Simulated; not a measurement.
Species: Pu19+. Configuration: [Kr] 4d10 4f14 5s1.5 5p6 5d7 5f0.5 (fractional occupations, a model configuration). All-electron calculation, Dirac Kohn-Sham, Wu-Cohen GGA, spin-unpolarised, spherical densities, point nucleus; open shells fill j = l - 1/2 first. Program: a radial shooting solver on a logarithmic mesh with Libxc functionals.

Unscreened Slater integrals over Kohn-Sham orbitals (hartree). Large and small components are both included. Empty in this configuration: 6s1/2.

\begin{tabular}{lr}
integral & value \\ \hline
F0(5f5/2,5f5/2) & 1.0187 \\
F2(5f5/2,5f5/2) & 0.53356 \\
F4(5f5/2,5f5/2) & 0.36281 \\
F0(5f5/2,5d5/2) & 1.0787 \\
F2(5f5/2,5d5/2) & 0.56068 \\
F4(5f5/2,5d5/2) & 0.38046 \\
G1(5f5/2,5d5/2) & 0.69495 \\
G3(5f5/2,5d5/2) & 0.44300 \\
G5(5f5/2,5d5/2) & 0.32209 \\
F0(5f5/2,5d3/2) & 1.0895 \\
F2(5f5/2,5d3/2) & 0.56208 \\
G1(5f5/2,5d3/2) & 0.69362 \\
G3(5f5/2,5d3/2) & 0.44083 \\
F0(5f5/2,5p3/2) & 1.1179 \\
F2(5f5/2,5p3/2) & 0.56624 \\
G2(5f5/2,5p3/2) & 0.51955 \\
G4(5f5/2,5p3/2) & 0.36022 \\
F0(5f5/2,6s1/2) & 0.87080 \\
G3(5f5/2,6s1/2) & 0.21356 \\
F0(5d5/2,5d5/2) & 1.1543 \\
F2(5d5/2,5d5/2) & 0.61585 \\
F4(5d5/2,5d5/2) & 0.42478 \\
F0(5d5/2,5d3/2) & 1.1683 \\
F2(5d5/2,5d3/2) & 0.62236 \\
G2(5d5/2,5d3/2) & 0.62023 \\
G4(5d5/2,5d3/2) & 0.42785 \\
F0(5d5/2,5p3/2) & 1.2047 \\
F2(5d5/2,5p3/2) & 0.64019 \\
G1(5d5/2,5p3/2) & 0.80800 \\
G3(5d5/2,5p3/2) & 0.51468 \\
F0(5d5/2,6s1/2) & 0.90267 \\
G2(5d5/2,6s1/2) & 0.16111 \\
F0(5d3/2,5d3/2) & 1.1831 \\
F2(5d3/2,5d3/2) & 0.63042 \\
F0(5d3/2,5p3/2) & 1.2214 \\
F2(5d3/2,5p3/2) & 0.65175 \\
G1(5d3/2,5p3/2) & 0.82701 \\
G3(5d3/2,5p3/2) & 0.52744 \\
F0(5d3/2,6s1/2) & 0.90821 \\
G2(5d3/2,6s1/2) & 0.14831 \\
F0(5p3/2,5p3/2) & 1.2651 \\
F2(5p3/2,5p3/2) & 0.68345 \\
F0(5p3/2,6s1/2) & 0.92253 \\
G1(5p3/2,6s1/2) & 0.10618 \\
F0(6s1/2,6s1/2) & 0.79076 \\
\end{tabular}

Run time: the calculation behind this took 0.18 s of wall time on one thread (processor not recorded).
